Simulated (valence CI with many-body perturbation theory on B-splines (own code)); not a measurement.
**E1 transitions of Fl81+**

Calculated by valence CI with perturbative core correlation (CI+MBPT): five valence electrons over a frozen Dirac-Fock core [Ar] 3d10, radial functions for each j: 9 s, 9 p, 8 d, 6 f, 3 g, 1 h, with the one-electron correlation potential Σ1, the two-electron term Σ2, the three-electron term Σ3, Breit, model QED; selected CI, second order for the rest (own B-spline code, finite nucleus).

No measured spectrum was set against this ion. As an estimate, large intervals hold to a few tenths of a per cent, small ones and those within an open d or f shell to about a per cent. Among the levels kept, up to 620 cm⁻¹ of a level comes from second order outside the variational space, and about a tenth of that is noise between levels of different J, which matters for small intervals. The start configuration was taken from a lighter ion of the sequence.

Lines 151 to 200 of 248 in falling wavelength, among levels below 15567 × 10³ cm⁻¹, chosen from the strongest by gf and those to the six lowest levels. Wavelengths and rates use the calculated energies. Electric multipoles are in the length gauge, E1 and E2 with the static RPA response of the core. Weak lines are less certain than strong ones. Lines between different terms over intervals too small for the method are left out, as are lines whose strength nearly cancels. The highest levels of a list are the least certain.

Levels are named by their leading jj configuration (3d3/2^4 stands for four electrons in 3d with j = 3/2), which in mixed levels can hold well under half, so a name can repeat and another be missing. Letters in brackets count levels of one name in rising energy.

| λ vac (nm) | Upper | Lower | A (s⁻¹) | log gf | Branch % |
| --- | --- | --- | --- | --- | --- |
| 2.322 | (4s^2 4p1/2 4p3/2 4f5/2) J=5/2 [b] | (4s^2 4p1/2 4p3/2 4d3/2) J=5/2 [a] | 3.38e+11 | -0.79 | 1.3 |
| 2.306 | (4s^2 4p1/2 4p3/2 4f5/2) J=9/2 | (4s^2 4p1/2 4p3/2 4d3/2) J=7/2 | 4.26e+12 | 0.53 | 99.9 |
| 2.305 | (4s 4p1/2^2 4p3/2 4d5/2) J=3/2 [b] | (4s 4p1/2^2 4p3/2^2) J=5/2 | 9.59e+10 | -1.51 | 0.4 |
| 2.300 | (4s^2 4p1/2 4p3/2^2) J=3/2 | (4s^2 4p1/2^2 4d5/2) J=5/2 | 7.68e+06 | -5.61 | 0.1 |
| 2.286 | (4s 4p1/2^2 4p3/2 4d5/2) J=5/2 [b] | (4s 4p1/2^2 4p3/2^2) J=5/2 | 1.46e+11 | -1.16 | 0.7 |
| 2.282 | (4s^2 4p1/2 4p3/2 4f5/2) J=3/2 [b] | (4s^2 4p1/2 4p3/2 4d3/2) J=3/2 [a] | 2.50e+11 | -1.11 | 1.5 |
| 2.263 | (4s^2 4p1/2 4p3/2^2) J=5/2 | (4s^2 4p1/2^2 4d5/2) J=5/2 | 8.87e+08 | -3.39 | 4.1 |
| 2.249 | (4s^2 4p1/2 4d3/2 4d5/2) J=5/2 [b] | (4s^2 4p1/2 4p3/2 4d3/2) J=5/2 [a] | 1.03e+11 | -1.33 | 0.2 |
| 2.243 | (4s^2 4p1/2 4d3/2 4d5/2) J=7/2 [b] | (4s^2 4p1/2 4p3/2 4d3/2) J=7/2 | 1.90e+11 | -0.94 | 0.5 |
| 2.232 | (4s^2 4p1/2 4p3/2 4d3/2) J=5/2 [b] | (4s^2 4p1/2^2 4f5/2) J=5/2 | 8.73e+07 | -4.41 | 0.0 |
| 2.214 | (4s^2 4p1/2 4p3/2 4d3/2) J=3/2 [b] | (4s^2 4p1/2^2 4f5/2) J=5/2 | 4.84e+08 | -3.85 | 0.0 |
| 2.204 | (4s^2 4p1/2 4d3/2 4d5/2) J=7/2 [b] | (4s^2 4p1/2 4p3/2 4d3/2) J=5/2 [a] | 1.76e+11 | -0.99 | 0.5 |
| 1.941 | (4s^2 4p1/2 4p3/2 4d5/2) J=7/2 [a] | (4s^2 4p1/2^2 4f7/2) J=7/2 | 1.14e+06 | -6.29 | 0.0 |
| 1.911 | (4s^2 4p1/2 4p3/2 4d5/2) J=9/2 | (4s^2 4p1/2^2 4f7/2) J=7/2 | 1.35e+09 | -3.13 | 44.0 |
| 1.891 | (4s^2 4p1/2 4p3/2 4d5/2) J=5/2 [a] | (4s^2 4p1/2^2 4f7/2) J=7/2 | 3.93e+07 | -4.90 | 0.0 |
| 1.847 | (4s^2 4p1/2 4p3/2 4d5/2) J=5/2 [b] | (4s^2 4p1/2^2 4f7/2) J=7/2 | 5.32e+07 | -4.79 | 0.0 |
| 1.837 | (4s^2 4p1/2 4p3/2 4d5/2) J=7/2 [b] | (4s^2 4p1/2^2 4f7/2) J=7/2 | 7.16e+08 | -3.54 | 0.0 |
| 1.763 | (4s^2 4p1/2 4p3/2 4d5/2) J=7/2 [a] | (4s^2 4p1/2^2 4f5/2) J=5/2 | 5.61e+07 | -4.68 | 0.5 |
| 1.730 | (4s^2 4p1/2 4p3/2 4d5/2) J=3/2 [a] | (4s^2 4p1/2^2 4f5/2) J=5/2 | 7.00e+08 | -3.90 | 0.0 |
| 1.721 | (4s^2 4p1/2 4p3/2 4d5/2) J=5/2 [a] | (4s^2 4p1/2^2 4f5/2) J=5/2 | 6.10e+09 | -2.79 | 0.4 |
| 1.685 | (4s^2 4p1/2 4p3/2 4d5/2) J=5/2 [b] | (4s^2 4p1/2^2 4f5/2) J=5/2 | 3.29e+09 | -3.08 | 0.1 |
| 1.678 | (4s^2 4p1/2 4p3/2^2) J=3/2 | (4s^2 4p1/2^2 4d3/2) J=3/2 | 8.43e+05 | -6.85 | 0.0 |
| 1.676 | (4s^2 4p1/2 4p3/2 4d5/2) J=7/2 [b] | (4s^2 4p1/2^2 4f5/2) J=5/2 | 3.37e+09 | -2.94 | 0.1 |
| 1.665 | (4s^2 4p1/2 4p3/2 4d5/2) J=3/2 [b] | (4s^2 4p1/2^2 4f5/2) J=5/2 | 4.86e+08 | -4.09 | 0.0 |
| 1.658 | (4s^2 4p1/2 4p3/2^2) J=5/2 | (4s^2 4p1/2^2 4d3/2) J=3/2 | 1.61e+10 | -2.40 | 73.8 |
| 1.630 | (4s^2 4p1/2 4p3/2^2) J=1/2 | (4s^2 4p1/2^2 4d3/2) J=3/2 | 2.73e+07 | -5.66 | 0.4 |
| 1.491 | (4s 4p1/2^2 4d3/2^2) J=3/2 | (4s^2 4p1/2 4p3/2^2) J=3/2 | 3.24e+04 | -8.36 | 0.0 |
| 1.472 | (4s 4p1/2^2 4d3/2^2) J=5/2 | (4s^2 4p1/2 4p3/2^2) J=3/2 | 2.40e+07 | -5.33 | 0.0 |
| 1.449 | (4s 4p1/2^2 4d3/2^2) J=1/2 | (4s^2 4p1/2 4p3/2^2) J=3/2 | 2.23e+07 | -5.85 | 0.0 |
| 1.251 | (4s 4p1/2^2 4d3/2^2) J=5/2 | (4s^2 4p1/2^2 4f7/2) J=7/2 | 4.31e+09 | -3.22 | 1.2 |
| 1.186 | (4s 4p1/2^2 4d3/2^2) J=3/2 | (4s^2 4p1/2^2 4f5/2) J=5/2 | 8.89e+08 | -4.12 | 0.3 |
| 1.174 | (4s 4p1/2^2 4d3/2^2) J=5/2 | (4s^2 4p1/2^2 4f5/2) J=5/2 | 6.33e+09 | -3.10 | 1.8 |
| 1.169 | (4s 4p1/2^2 4p3/2 4d3/2) J=5/2 [a] | (4s^2 4p1/2^2 4d5/2) J=5/2 | 1.36e+09 | -3.78 | 0.5 |
| 1.168 | (4s 4p1/2^2 4p3/2 4d3/2) J=3/2 [a] | (4s^2 4p1/2^2 4d5/2) J=5/2 | 2.35e+08 | -4.72 | 0.0 |
| 1.157 | (4s 4p1/2^2 4p3/2 4d3/2) J=7/2 | (4s^2 4p1/2^2 4d5/2) J=5/2 | 1.49e+11 | -1.62 | 54.2 |
| 1.140 | (4s 4p1/2^2 4p3/2 4d3/2) J=3/2 [b] | (4s^2 4p1/2^2 4d5/2) J=5/2 | 1.66e+10 | -2.89 | 0.1 |
| 1.132 | (4s 4p1/2^2 4p3/2 4d3/2) J=5/2 [b] | (4s^2 4p1/2^2 4d5/2) J=5/2 | 1.28e+10 | -2.83 | 0.0 |
| 1.071 | (4s^2 4p1/2 4d3/2^2) J=5/2 | (4s^2 4p1/2^2 4d5/2) J=5/2 | 4.85e+08 | -4.30 | 0.0 |
| 1.033 | (4s^2 4p1/2 4d3/2^2) J=3/2 | (4s^2 4p1/2^2 4d5/2) J=5/2 | 2.16e+10 | -2.86 | 0.0 |
| 0.9833 | (4s 4p1/2^2 4p3/2 4d3/2) J=5/2 [a] | (4s^2 4p1/2^2 4d3/2) J=3/2 | 1.49e+11 | -1.89 | 49.5 |
| 0.9830 | (4s 4p1/2^2 4p3/2 4d5/2) J=5/2 [a] | (4s^2 4p1/2^2 4d5/2) J=5/2 | 4.66e+12 | -0.39 | 72.2 |
| 0.9826 | (4s 4p1/2^2 4p3/2 4d3/2) J=3/2 [a] | (4s^2 4p1/2^2 4d3/2) J=3/2 | 1.27e+12 | -1.13 | 86.0 |
| 0.9819 | (4s 4p1/2^2 4p3/2 4d3/2) J=1/2 [a] | (4s^2 4p1/2^2 4d3/2) J=3/2 | 4.35e+10 | -2.90 | 23.7 |
| 0.9806 | (4s 4p1/2^2 4p3/2^2) J=5/2 | (4s^2 4p1/2^2 4p3/2) J=3/2 | 6.70e+12 | -0.24 | 98.7 |
| 0.9765 | (4s 4p1/2^2 4p3/2 4d5/2) J=7/2 [a] | (4s^2 4p1/2^2 4d5/2) J=5/2 | 1.88e+12 | -0.67 | 43.7 |
| 0.9741 | (4s 4p1/2^2 4p3/2 4d5/2) J=3/2 [a] | (4s^2 4p1/2^2 4d5/2) J=5/2 | 3.21e+12 | -0.74 | 58.2 |
| 0.9681 | (4s 4p1/2^2 4p3/2 4d5/2) J=7/2 [b] | (4s^2 4p1/2^2 4d5/2) J=5/2 | 2.13e+13 | 0.38 | 91.9 |
| 0.9628 | (4s 4p1/2^2 4p3/2 4d3/2) J=3/2 [b] | (4s^2 4p1/2^2 4d3/2) J=3/2 | 1.73e+13 | -0.02 | 98.3 |
| 0.9594 | (4s 4p1/2^2 4p3/2^2) J=1/2 | (4s^2 4p1/2^2 4p3/2) J=3/2 | 1.71e+13 | -0.33 | 99.3 |
| 0.9583 | (4s 4p1/2^2 4p3/2^2) J=3/2 | (4s^2 4p1/2^2 4p3/2) J=3/2 | 3.19e+13 | 0.24 | 99.5 |

Task: How does gf follow from A for the line at 1.472 nm?

Result: gf = 1.4992 × (2J+1)_upper × A / σ², with σ = 6791981 cm⁻¹ and 2J+1 = 6: gf = 4.68e-06.

Time and hardware: the calculation behind this took 4 min (wall time) on one thread of Arm Neoverse V1. The host was shared with other jobs.
